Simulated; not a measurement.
All-electron atom: Cd I in [Kr] 4d10 5s2 (the NIST ground configuration).

Method: non-relativistic Kohn-Sham, exchange-only PBE, spin-polarised, spherical densities, point nucleus; relativity is left out, which matters for an element this heavy; computed with a radial shooting solver on a logarithmic mesh with Libxc functionals.

Energy parts (Ry):
part                    energy
total             -10929.03755
kinetic            10929.03755
electron-nucleus  -26026.32259
Hartree             4464.54793
exchange            -296.30044

Orbitals (lengths in bohr, moments of r in powers of bohr):
[
 {"orbital": "1s", "occ.": "2", "eigenvalue (Ry)": "-1885.187", "<r^4>": "4.577e-06", "<r^2>": "0.001345"},
 {"orbital": "2s", "occ.": "2", "eigenvalue (Ry)": "-273.8522", "<r^4>": "0.0008348", "<r^2>": "0.02216"},
 {"orbital": "2p", "occ.": "6", "eigenvalue (Ry)": "-255.3017", "<r^4>": "0.0005497", "<r^2>": "0.01673"},
 {"orbital": "3s", "occ.": "2", "eigenvalue (Ry)": "-50.74835", "<r^4>": "0.03777", "<r^2>": "0.1574"},
 {"orbital": "3p", "occ.": "6", "eigenvalue (Ry)": "-43.21342", "<r^4>": "0.03725", "<r^2>": "0.1526"},
 {"orbital": "3d", "occ.": "10", "eigenvalue (Ry)": "-29.26747", "<r^4>": "0.03288", "<r^2>": "0.1331"},
 {"orbital": "4s", "occ.": "2", "eigenvalue (Ry)": "-7.12300", "<r^4>": "1.325", "<r^2>": "0.9378"},
 {"orbital": "4p", "occ.": "6", "eigenvalue (Ry)": "-4.71142", "<r^4>": "1.871", "<r^2>": "1.087"},
 {"orbital": "4d", "occ.": "10", "eigenvalue (Ry)": "-0.85430", "<r^4>": "8.481", "<r^2>": "1.999"},
 {"orbital": "5s", "occ.": "2", "eigenvalue (Ry)": "-0.34108", "<r^4>": "228.3", "<r^2>": "11.32"}
]

The highest occupied level is 5s at -4.641 eV. The density falls to 0.001 e/bohr^3 at r = 4.51 bohr. Virial ratio -V/T = 2.00000.

Time and hardware: the calculation behind this took 0.25 s of wall time on one thread (processor not recorded).
